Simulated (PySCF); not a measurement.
NMR data simulated for an unnamed compound:

¹H NMR (600 MHz, computed): δ 7.00 (m, 1H), 6.25 (d, 1H), 5.22 (d, 2H), 4.15 (sept, 1H), 1.31 (d, 6H).

¹³C{¹H} NMR (computed): δ 159.5 (CH), 124.3 (CH), 122.8 (C), 70.0 (CH), 26.8 (CH3).

[PySCF 2.14.0 with density-fitted response routines: GIAO PBE0/pcSseg-1 shieldings; coordinates at the GFN2-xTB level; a single conformation; gas phase; rapidly exchanging positions averaged; relativity neglected]

References, each an isolated molecule treated in the same way: TMS for ¹H and ¹³C.

Problem. Which of these does the molecule contain: an OH group, a non-aromatic C=C double bond, a Si–CH3 group, a heteroaromatic ring, a Si–H bond, a nitrile?

Solution. 
- An OH group: no.
- A non-aromatic C=C double bond: yes.
- A Si–CH3 group: no.
- A heteroaromatic ring: no.
- A Si–H bond: yes (δH 5.22 (d)).
- A nitrile: yes (δC 122.8).

The data belong to SMILES CC(C)O[SiH2]/C=C/C#N, C6H11NOSi; they needn't prove each group on their own.

Carbon signals by region: 3 in the sp2 and nitrile region (100–160 ppm), 1 at 50–100 ppm, 1 below 50 ppm.

Shifts are as computed. Against solution values, carbons near 30 ppm lie about +3 ppm off and those near 130 ppm about +5 ppm. Of 1211 compounds with measured shifts, 218 miss one by over three times the rms of a fit or turn the order of signals round; such compounds aren't used in these exercises. No couplings were computed; multiplicities are counted from neighbouring protons, with m where these are inequivalent, close in shift, in a saturated or five-membered ring or joined by F or P, and br s for small geminal =CH2 splittings.

Run time: the PBE0/pcSseg-1 NMR shielding run behind this (20 atoms in its input) needed 30 s (wall time) on one thread of Intel Xeon 6975P-C, with a peak memory of 1 GiB. The host was shared, so the time is rough.
